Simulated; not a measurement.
Relaxation of Al(Me)2(OSiH3) (start shape: pyramidal, angles summing to 284°). Method: PBE0/def2-TZVP, restricted as run.

Input:
```yaml
crystal:
  periodic: [false, false, false]
  atoms:
    - { symbol: Al, position_ang: [-0.4285, 0.0257, 1.306] }
    - { symbol: C, position_ang: [-1.2733, -1.4377, 0.2502] }
    - { symbol: H, position_ang: [-0.8504, -2.4192, 0.4887] }
    - { symbol: H, position_ang: [-1.1421, -1.2888, -0.8238] }
    - { symbol: H, position_ang: [-2.3477, -1.5147, 0.4425] }
    - { symbol: C, position_ang: [-1.2736, 1.4895, 0.2498] }
    - { symbol: H, position_ang: [-2.3086, 1.2397, -0.0041] }
    - { symbol: H, position_ang: [-0.7524, 1.6853, -0.6904] }
    - { symbol: H, position_ang: [-1.2888, 2.4389, 0.7898] }
    - { symbol: O, position_ang: [1.0035, 0.0257, 0.4112] }
    - { symbol: Si, position_ang: [2.3877, -0.0456, -0.4358] }
    - { symbol: H, position_ang: [2.3941, -1.3204, -1.159] }
    - { symbol: H, position_ang: [3.486, 0.0297, 0.5306] }
    - { symbol: H, position_ang: [2.3942, 1.0919, -1.3558] }
basis:
  gaussian: { orbitals: def2-TZVP }
hamiltonian:
  xc: pbe0
magnetization:
  spin_polarized: false
relax:
  f_tol: 0.004
  max_steps: 150
  escape_saddle: false
```

Output:

```
[...]
relax step  20: F+E_penalty+E_count = -18736.22932330 eV  Δ(F+E_penalty+E_count) = -1.574e-5 eV  max|allowed force component| = 1.972e-2 eV/Å  Δτ_max = 0.0058 Å  (32 SCF iters, accepted)
these checks for a lower state are left out or cut short: starts, cluster_reference, orbital_swaps, neighbouring_geometries, increment
integrals: 0.16 GiB planned
1454 factors; their error is unknown
mean field: 1.36 GiB planned
mean field -18736.22935134 eV, -688.5437287894 hartree, gradient 5.5e-6 eV, S^2 0.000000; 0 other end points of the search recorded, 0 dependent functions left out
the calculation of the forces begins
reference -18736.22939206 eV, -688.5437302858 hartree; 28, 28 occupied and 193, 193 virtual orbitals, 1454 factors
relax step  21: F+E_penalty+E_count = -18736.22935134 eV  Δ(F+E_penalty+E_count) = -2.804e-5 eV  max|allowed force component| = 1.944e-2 eV/Å  Δτ_max = 0.0161 Å  (31 SCF iters, accepted)
these checks for a lower state are left out or cut short: starts, cluster_reference, orbital_swaps, neighbouring_geometries, increment
integrals: 0.16 GiB planned
1454 factors; their error is unknown
mean field: 1.36 GiB planned
mean field evaluation 160: about -18736.2293 eV, gradient 2.9e-1 eV
mean field -18736.22936897 eV, -688.5437294374 hartree, gradient 5.5e-6 eV, S^2 0.000000; 0 other end points of the search recorded, 0 dependent functions left out
the calculation of the forces begins
reference -18736.22940968 eV, -688.5437309334 hartree; 28, 28 occupied and 193, 193 virtual orbitals, 1454 factors
relax step  22: F+E_penalty+E_count = -18736.22936897 eV  Δ(F+E_penalty+E_count) = -1.763e-5 eV  max|allowed force component| = 1.767e-2 eV/Å  Δτ_max = 0.0121 Å  (31 SCF iters, accepted)
these checks for a lower state are left out or cut short: starts, cluster_reference, orbital_swaps, neighbouring_geometries, increment
integrals: 0.16 GiB planned
1454 factors; their error is unknown
mean field: 1.36 GiB planned
mean field -18736.22938207 eV, -688.5437299188 hartree, gradient 5.5e-6 eV, S^2 0.000000; 0 other end points of the search recorded, 0 dependent functions left out
the calculation of the forces begins
reference -18736.22942277 eV, -688.5437314144 hartree; 28, 28 occupied and 193, 193 virtual orbitals, 1454 factors
relax step  23: F+E_penalty+E_count = -18736.22938207 eV  Δ(F+E_penalty+E_count) = -1.310e-5 eV  max|allowed force component| = 2.801e-2 eV/Å  Δτ_max = 0.0275 Å  (30 SCF iters, accepted)
these checks for a lower state are left out or cut short: starts, cluster_reference, orbital_swaps, neighbouring_geometries, increment
integrals: 0.16 GiB planned
1454 factors; their error is unknown
mean field: 1.36 GiB planned
mean field -18736.22939688 eV, -688.5437304629 hartree, gradient 1.7e-5 eV, S^2 0.000000; 0 other end points of the search recorded, 0 dependent functions left out
the calculation of the forces begins
reference -18736.22943757 eV, -688.5437319583 hartree; 28, 28 occupied and 193, 193 virtual orbitals, 1454 factors
relax step  24: F+E_penalty+E_count = -18736.22939688 eV  Δ(F+E_penalty+E_count) = -1.481e-5 eV  max|allowed force component| = 2.300e-2 eV/Å  Δτ_max = 0.0042 Å  (23 SCF iters, accepted)
these checks for a lower state are left out or cut short: starts, cluster_reference, orbital_swaps, neighbouring_geometries, increment
integrals: 0.16 GiB planned
1454 factors; their error is unknown
mean field: 1.36 GiB planned
mean field -18736.22942218 eV, -688.5437313926 hartree, gradient 1.7e-5 eV, S^2 0.000000; 0 other end points of the search recorded, 0 dependent functions left out
the calculation of the forces begins
reference -18736.22946287 eV, -688.5437328879 hartree; 28, 28 occupied and 193, 193 virtual orbitals, 1454 factors
relax step  25: F+E_penalty+E_count = -18736.22942218 eV  Δ(F+E_penalty+E_count) = -2.530e-5 eV  max|allowed force component| = 1.457e-2 eV/Å  Δτ_max = 0.0009 Å  (22 SCF iters, accepted)
these checks for a lower state are left out or cut short: starts, cluster_reference, orbital_swaps, neighbouring_geometries, increment
integrals: 0.16 GiB planned
1454 factors; their error is unknown
mean field: 1.36 GiB planned
mean field -18736.22943781 eV, -688.5437319670 hartree, gradient 1.4e-5 eV, S^2 0.000000; 0 other end points of the search recorded, 0 dependent functions left out
the calculation of the forces begins
reference -18736.22947849 eV, -688.5437334621 hartree; 28, 28 occupied and 193, 193 virtual orbitals, 1454 factors
relax step  26: F+E_penalty+E_count = -18736.22943781 eV  Δ(F+E_penalty+E_count) = -1.563e-5 eV  max|allowed force component| = 9.514e-4 eV/Å  Δτ_max = 0.0031 Å  (23 SCF iters, accepted)
these checks for a lower state are left out or cut short: starts, cluster_reference, orbital_swaps, neighbouring_geometries, increment
integrals: 0.16 GiB planned
1454 factors; their error is unknown
mean field: 1.36 GiB planned
mean field evaluation 192: about -18736.2293 eV, gradient 2.9e-1 eV
mean field -18736.22945515 eV, -688.5437326042 hartree, gradient 5.5e-6 eV, S^2 0.000000; 0 other end points of the search recorded, 0 dependent functions left out
the calculation of the forces begins
reference -18736.22949583 eV, -688.5437340991 hartree; 28, 28 occupied and 193, 193 virtual orbitals, 1454 factors
relax step  27: F+E_penalty+E_count = -18736.22945515 eV  Δ(F+E_penalty+E_count) = -1.734e-5 eV  max|allowed force component| = 1.693e-3 eV/Å  Δτ_max = 0.0143 Å  (31 SCF iters, accepted)
these checks for a lower state are left out or cut short: starts, cluster_reference, orbital_swaps, neighbouring_geometries, increment
integrals: 0.16 GiB planned
1454 factors; their error is unknown
mean field: 1.36 GiB planned
mean field -18736.22888028 eV, -688.5437114783 hartree, gradient 6.7e-6 eV, S^2 0.000000; 0 other end points of the search recorded, 0 dependent functions left out
the calculation of the forces begins
reference -18736.22892095 eV, -688.5437129729 hartree; 28, 28 occupied and 193, 193 virtual orbitals, 1454 factors
relax step  28: F+E_penalty+E_count = -18736.22888028 eV  Δ(F+E_penalty+E_count) = +5.749e-4 eV  max|allowed force component| = 1.126e-1 eV/Å  Δτ_max = 0.0826 Å  (29 SCF iters, rejected (line search))
these checks for a lower state are left out or cut short: starts, cluster_reference, orbital_swaps, neighbouring_geometries, increment
integrals: 0.16 GiB planned
1454 factors; their error is unknown
mean field: 1.36 GiB planned
mean field -18736.22947175 eV, -688.5437332145 hartree, gradient 5.6e-6 eV, S^2 0.000000; 0 other end points of the search recorded, 0 dependent functions left out
the calculation of the forces begins
reference -18736.22951243 eV, -688.5437347093 hartree; 28, 28 occupied and 193, 193 virtual orbitals, 1454 factors
relax step  29: F+E_penalty+E_count = -18736.22947175 eV  Δ(F+E_penalty+E_count) = -1.661e-5 eV  max|allowed force component| = 2.035e-3 eV/Å  Δτ_max = 0.0138 Å  (31 SCF iters, accepted)
integrals: 0.16 GiB planned
1454 factors; their error is unknown
mean field: 1.36 GiB planned
mean field evaluation 224: about -18736.2295 eV, gradient 9.9e-4 eV
mean field -18736.22947175 eV, -688.5437332145 hartree, gradient 1.7e-5 eV, S^2 0.000000; 1 other end points of the search recorded, 0 dependent functions left out
the calculation of the forces begins
reference -18736.22951243 eV, -688.5437347093 hartree; 28, 28 occupied and 193, 193 virtual orbitals, 1454 factors
Total energy: -18736.22951243 eV, -688.5437347093 hartree
Atom 0 at    -0.578035     0.008005     0.107000 Å, force    -0.001253     0.000225    -0.000302 eV/Å
Atom 1 at    -1.483227    -1.708542     0.272785 Å, force    -0.000008    -0.000977     0.000003 eV/Å
Atom 2 at    -0.851584    -2.457769     0.757528 Å, force    -0.000691     0.000723    -0.000506 eV/Å
Atom 3 at    -1.736751    -2.103871    -0.717538 Å, force    -0.000006     0.000740     0.000998 eV/Å
Atom 4 at    -2.418582    -1.632614     0.833828 Å, force     0.000613    -0.000351    -0.000183 eV/Å
Atom 5 at    -1.448420     1.745406     0.237610 Å, force     0.000076     0.000371     0.001058 eV/Å
Atom 6 at    -2.531681     1.681791     0.105268 Å, force     0.001500     0.000710    -0.000134 eV/Å
Atom 7 at    -1.053934     2.451199    -0.498817 Å, force    -0.000683    -0.000966     0.001278 eV/Å
Atom 8 at    -1.269686     2.189914     1.223266 Å, force    -0.000843    -0.000493    -0.002035 eV/Å
Atom 9 at     1.092340    -0.008479    -0.174097 Å, force     0.000303    -0.000121    -0.000250 eV/Å
Atom 10 at     2.683501    -0.035134    -0.466608 Å, force     0.001501     0.000304     0.000501 eV/Å
Atom 11 at     3.083277    -1.323757    -1.096747 Å, force    -0.000195     0.000203    -0.000210 eV/Å
Atom 12 at     3.445273     0.122639     0.802664 Å, force    -0.000033    -0.000037     0.000161 eV/Å
Atom 13 at     3.067610     1.071212    -1.386241 Å, force    -0.000280    -0.000331    -0.000381 eV/Å
Dipole moment:    -0.262257     0.002057     0.044182 e Å
```

Vibrations at the relaxed geometry, end of the output:

```
Atom 6 at    -2.531681     1.681791     0.105268 Å, force     0.001494     0.000720    -0.000132 eV/Å
Atom 7 at    -1.053934     2.451199    -0.498817 Å, force    -0.000686    -0.000968     0.001278 eV/Å
Atom 8 at    -1.269686     2.189914     1.223266 Å, force    -0.000865    -0.000474    -0.002027 eV/Å
Atom 9 at     1.092340    -0.008479    -0.174097 Å, force     0.000295    -0.000061    -0.000180 eV/Å
Atom 10 at     2.683501    -0.035134    -0.466608 Å, force     0.001500     0.000276     0.000446 eV/Å
Atom 11 at     3.083277    -1.323757    -1.096747 Å, force    -0.000195     0.000198    -0.000209 eV/Å
Atom 12 at     3.445273     0.122639     0.802664 Å, force    -0.000040    -0.000033     0.000161 eV/Å
Atom 13 at     3.067610     1.071212    -1.386241 Å, force    -0.000277    -0.000331    -0.000379 eV/Å
Dipole moment:    -0.262257     0.002057     0.044183 e Å
Vibrations: -15.57 12.69 24.35 32.25 70.65 158.64 207.01 214.25 465.87 566.58 614.51 630.62 690.48 719.19 734.38 737.95 753.25 955.55 959.09 993.58 1137.39 1220.68 1221.44 1439.45 1440.97 1443.28 1444.08 2204.84 2206.91 2213.75 3035.54 3036.99 3109.33 3109.78 3130.14 3131.04 cm⁻¹, zero-point energy 2.731775 eV
```

Outcome: the intended bonds are there, in a shape that is trigonal planar; not proven a minimum (small imaginary modes left: 16i cm⁻¹). Bonds are judged by distance (1.2 times the sum of covalent radii, 1.32 for bridging hydrogen, 1.5 where pieces are held stiffly; atoms across a flat four-ring of two O, N, S or halogen bridges, and doubly bridged s-block atoms, are not joined).
